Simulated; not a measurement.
Mg (SMILES [Mg]), singlet.

The program was given this input:
Input:
```yaml
crystal:
  periodic: [false, false, false]
  atoms:
    - {symbol: Mg, position_ang: [0.00000000, 0.00000000, 0.00000000]}
basis:
  gaussian:
    orbitals: 6-31G
hamiltonian:
  xc: b3lyp
```

Task: What does this run give for the total energy, number of basis functions?

Result: 
The total energy comes out as -200.0779 Eh and the number of basis functions is 13.
